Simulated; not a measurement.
Fractional charge and spin in the 6p shell of actinium: the spin-up occupation runs from 2 to 3 and the spin-down occupation from 2 to 3; the fullest corner is Ac2+, [Hg] 7s(up 0.5, down 0.5) 6p(up 3, down 3). Method: scalar-relativistic Kohn-Sham, r2SCAN, spin-polarised, spherical densities, finite nucleus; meta-GGA in the generalised Kohn-Sham scheme; Fermi nuclear charge, rms radius of each element as measured or else 0.836 A^(1/3) + 0.57 fm; computed with a radial shooting solver on a logarithmic mesh with Libxc functionals. Energy (eV) minus the two flat planes that join the four corners (they meet along the diagonal where the two added fractions sum to one electron); zero is where a piecewise linear energy would lie.

| down \ up | 2 | 2.5 | 3 |
|---|---|---|---|
| 2 | 0.000 | -1.313 | 0.000 |
| 2.5 | -1.313 | 0.289 | -1.242 |
| 3 | 0.000 | -1.242 | 0.000 |

Corners above the fullest one (they belong to Ac3+ and the next ion): (up 3, down 2) 39.381 eV, (up 2, down 3) 39.381 eV, (up 2, down 2) 90.142 eV. With half an added electron in each spin the energy lies 0.289 eV from the planes, and with half an added electron in spin up alone -1.313 eV. The planes are only a guide here: the flat-plane condition holds for ground states with one frontier orbital, while this shell lies below other occupied shells, so the corners above the fullest one are inner-hole states and not the ground states of those ions.

Run times: 6 timed runs behind this took 0.36 to 0.38 s of wall time each (median 0.38 s), on one thread (processor not recorded).
